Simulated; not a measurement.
Cost and result for the atomization energy of `CC[P+](CC)(CC)[In-]([F])([F])[F]` (26 atoms, 25 bonds).

```xyz
26

C     1.374   -2.049   -1.330
C     1.323   -0.534   -1.190
P    -0.004    0.041   -0.085
C    -1.579   -0.311   -0.928
C    -2.801    0.056   -0.095
C     0.144    1.852    0.017
C     1.390    2.312    0.762
In    0.120   -1.073    2.236
F    -1.704   -1.743    2.533
F     0.654    0.393    3.432
F     1.477   -2.476    2.010
H     0.458   -2.447   -1.771
H     2.201   -2.333   -1.984
H     1.530   -2.527   -0.360
H     2.260   -0.162   -0.766
H     1.189   -0.039   -2.159
H    -1.580   -1.383   -1.145
H    -1.568    0.214   -1.889
H    -2.810   -0.492    0.850
H    -2.837    1.125    0.122
H    -3.711   -0.196   -0.642
H     0.109    2.248   -1.004
H    -0.754    2.206    0.531
H     1.413    3.402    0.808
H     1.400    1.928    1.785
H     2.305    1.988    0.261
```

The species carries charge 0 and has multiplicity 1. Correlated methods include outer-core shells of In, which these sets cover unevenly. In: def2 effective core potential. The structure was optimised at the PBE0-D4/def2-TZVP level. It is one conformer, not always the lowest. Program: an electronic-structure code. All runs use 11 threads of an AMD EPYC 7R13 on a shared host and a whole NVIDIA H100 80 GB. Times are those of one run each, without the atoms' runs, and a repeat can differ threefold. Electronic energies, without spin–orbit coupling; frozen cores. CCSD(T)/CBS adds CCSD(T) − MP2 in def2-TZVPP to the MP2 limit, and its time is that of the two runs behind it. T1 = 0.013. With those shells the extrapolation isn't a true limit.

CCSD(T)/CBS is a level of theory with its own doubt, some kJ/mol a heavy atom from the limit and from the frozen cores, so smaller differences don't rank the functionals.

```json
{"level": "BHLYP-D4/def2-TZVPP", "functions": "581", "wall time": "2.7 s", "atomization (kJ/mol)": "9586.4", "difference from CCSD(T)/CBS": "-291.4", "per bond": "-11.7"}
{"level": "revPBE-D4/def2-TZVPP", "functions": "581", "wall time": "2.8 s", "atomization (kJ/mol)": "9796.6", "difference from CCSD(T)/CBS": "-81.2", "per bond": "-3.2"}
{"level": "PBE-D4/def2-TZVPP (with forces)", "functions": "581", "wall time": "3.2 s", "atomization (kJ/mol)": "10024.4", "difference from CCSD(T)/CBS": "146.6", "per bond": "5.9"}
{"level": "LDA (SPW92)/def2-TZVPP", "functions": "581", "wall time": "3.2 s", "atomization (kJ/mol)": "11227.3", "difference from CCSD(T)/CBS": "1349.5", "per bond": "54.0"}
{"level": "B97M-V/def2-TZVPP", "functions": "581", "wall time": "3.9 s", "atomization (kJ/mol)": "9871.1", "difference from CCSD(T)/CBS": "-6.7", "per bond": "-0.3"}
{"level": "PBE-QIDH/def2-TZVPP", "functions": "581", "wall time": "4.1 s", "atomization (kJ/mol)": "9799.9", "difference from CCSD(T)/CBS": "-77.9", "per bond": "-3.1"}
{"level": "ωB97X-V/def2-TZVPP", "functions": "581", "wall time": "4.3 s", "atomization (kJ/mol)": "9892.7", "difference from CCSD(T)/CBS": "14.9", "per bond": "0.6"}
{"level": "B2PLYP/def2-TZVPP", "functions": "581", "wall time": "4.6 s", "atomization (kJ/mol)": "9723.0", "difference from CCSD(T)/CBS": "-154.8", "per bond": "-6.2"}
{"level": "ωB97M-V/def2-TZVPP (with forces)", "functions": "581", "wall time": "5.5 s", "atomization (kJ/mol)": "9876.3", "difference from CCSD(T)/CBS": "-1.5", "per bond": "-0.1"}
{"level": "CCSD(T)/def2-SVP", "functions": "245", "wall time": "5.5 s", "atomization (kJ/mol)": "9371.2", "difference from CCSD(T)/CBS": "-506.6", "per bond": "-20.3"}
{"level": "MP2/def2-QZVPP", "functions": "1115", "wall time": "8 s", "atomization (kJ/mol)": "9912.7", "difference from CCSD(T)/CBS": "34.9", "per bond": "1.4"}
{"level": "CCSD(T)/def2-TZVPP", "functions": "581", "wall time": "82 s", "atomization (kJ/mol)": "9617.0", "difference from CCSD(T)/CBS": "-260.8", "per bond": "-10.4"}
{"level": "CCSD(T)/CBS(def2)", "functions": "–", "wall time": "90 s", "atomization (kJ/mol)": "9877.8", "difference from CCSD(T)/CBS": "0.0", "per bond": "0.0"}
```

Leaving LDA and LC-ωPBE aside and taking each functional with its dispersion term where it has one, the values spread over 438.0 kJ/mol, from BHLYP-D4 to PBE-D4. LDA lies +1278.7 kJ/mol from PBE without D4, its usual overbinding. At CCSD(T), def2-SVP lies −506.5 kJ/mol from the extrapolated value and def2-TZVPP −260.8 kJ/mol: correlation converges slowly with the basis, and small sets miss more of it in the bonded molecule than in its fragments. The D4 term adds +120.0 kJ/mol with B3LYP and +65.9 kJ/mol with PBE0; it sums over pairs of atoms, weighted by their polarisabilities, and B3LYP, whose exchange is more repulsive, gets the larger term.

B3LYP here is the variant with VWN-RPA as its local correlation; programs differ in this.

Spin–orbit coupling would lower the free In atoms strongly, and the atomization energy with them, by more than many differences here.
